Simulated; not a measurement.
`[GeH3][CH]1C=N1` + `NC=O` → `O=C[NH][GeH3]` + `C1=NC1` at 298.15 K and 1 bar (ligand exchange at a Ge–C bond).

Program: an electronic-structure code. Geometries: PBE0-D4/def2-TZVP. ΔE: electronic, gas phase. CCSD(T)/CBS adds triple-zeta CCSD(T) − MP2 to the extrapolated MP2 energy (def2 sets, frozen cores). This one scheme is used for every species. For Ge outer-core shells are correlated without core-valence functions, which leaves a few kJ/mol of doubt a bond. Scalar relativity is left out up to krypton. One conformer a species, not always the lowest.

| species | CCSD(T)/CBS energy (Eh) | H − E (kJ/mol) | S (J/(mol·K)) |
| --- | --- | --- | --- |
| `[GeH3][CH]1C=N1` | -2209.82376 | 170.5 | 318.4 |
| `NC=O` | -169.73435 | 132.2 | 256.9 |
| `O=C[NH][GeH3]` | -2247.05298 | 174.2 | 318.7 |
| `C1=NC1` | -132.51911 | 129.6 | 245.4 |

H − E and S are ideal-gas, rigid-rotor, harmonic terms from PBE0-D4/def2-TZVP, for one conformer and one mirror image of each species. 1 Eh = 2625.50 kJ/mol, R = 8.31446 J/(mol·K).

**Question.** By hand: ΔE, ΔH, ΔS and ΔG.

**Answer.** ΔE = (-2247.05298) + (-132.51911) − (-2209.82376) − (-169.73435) = -0.01398 Eh = -36.7 kJ/mol. Δ(H − E) = 174.2 + 129.6 − 170.5 − 132.2 = 1.1, so ΔH = -35.6 kJ/mol. ΔS = 318.7 + 245.4 − 318.4 − 256.9 = -11.2 J/(mol·K). ΔG = -35.6 − 298.15 × (-11.2)/1000 = -32.3 kJ/mol.

**Question.** By hand: the equilibrium constant, and the temperature at which ΔG would vanish if ΔH and ΔS stayed fixed.

**Answer.** log₁₀ K = −ΔG/(RT ln 10) = 5.7. ΔG = 0 at ΔH/ΔS = 3179 K, far beyond where these terms or the molecules hold.

The number of gas molecules stays the same, so ΔS is small and ΔH decides. A doubt of 5 kJ/mol in ΔE shifts log₁₀ K by 0.9 here. Other conformers and mirror images would add mixing entropy, several J/(mol·K) or more a flexible species. These are equilibria of isolated gas molecules and say nothing of rates. Largest T1 diagnostic: 0.016 (customary marks: 0.02 for closed shells, 0.045 for open ones).

Wall times of runs on species here (6 to 9 atoms): PBE0-D4/def2-TZVP relaxation (4 runs), 1.9 to 54 s each; PBE0-D4/def2-TZVP vibrational analysis (4 runs), 7 s to 3 min each. They ran on 2 to 4 threads of various AMD EPYC and Arm Neoverse processors (where recorded). Some hosts were shared with other jobs. The program was a development build.
